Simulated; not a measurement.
A structure relaxed at PBE-D4/def2-SVP, charge 0, singlet:

```xyz
25

Br    2.804   -0.254   -3.450
Br   -0.408    1.079   -4.302
C    -1.922   -0.136    0.144
C    -3.149    0.233    0.714
C    -3.934    1.304    0.258
C    -3.567    2.114   -0.834
C    -2.401    1.938   -1.587
C     2.981   -1.741   -0.312
C     3.536   -2.129    0.912
C     3.188   -1.562    2.153
C     2.228   -0.547    2.289
C     1.510    0.000    1.215
P    -1.260    0.683   -1.235
P     1.774   -0.504   -0.424
Pd    0.697    0.240   -2.255
H    -1.358   -0.989    0.554
H    -3.517   -0.355    1.572
H    -4.882    1.518    0.774
H    -4.243    2.936   -1.123
H    -2.172    2.578   -2.452
H     3.307   -2.193   -1.261
H     4.300   -2.924    0.899
H     3.697   -1.929    3.058
H     2.023   -0.154    3.299
H     0.769    0.795    1.394
```

Problem. Give its formula, name or SMILES and point group.

Solution. cis-PdBr2(phosphinine)2 (C₁₀H₁₀Br₂P₂Pd). Point group C2 (tolerance 0.1 Å).

Problem. Summarise the bond lengths by kind (pairs closer than 1.2 times the sum of covalent radii, bridged metal pairs left out).

Solution. 8 × C–C 1.40 to 1.41 Å; 4 × C–P 1.73 Å; 2 × Br–Pd 2.47 Å; 2 × P–Pd 2.25 Å; 10 × C–H 1.10 Å. The metal has 4 neighbours: Br 2.47 Å, Br 2.47 Å, P 2.25 Å, P 2.25 Å.

In the def2 sets Pd takes a core potential; there is no spin–orbit coupling. The restricted singlet is unstable towards broken spin symmetry in Hartree–Fock (as tested in another run); at PBE-D4/def2-SVP this wasn't settled. Another isomer (singlet) lies 0.25 eV lower at PBE0-D4/def2-TZVP; other spin states weren't run for this one.

Cost: the PBE-D4/def2-SVP relaxation behind this (25 atoms in its input) took 20 s of wall time on one NVIDIA H100 GPU, with 2 threads of AMD EPYC 7R13. Command: `dft run in.yaml --threads 2 --pin off --events-out ev --progress --plain --max-ram 22528MiB --backend cuda --devices 0, --max-vram 18GiB`. The host and GPU were shared with other jobs. The program was a development build.
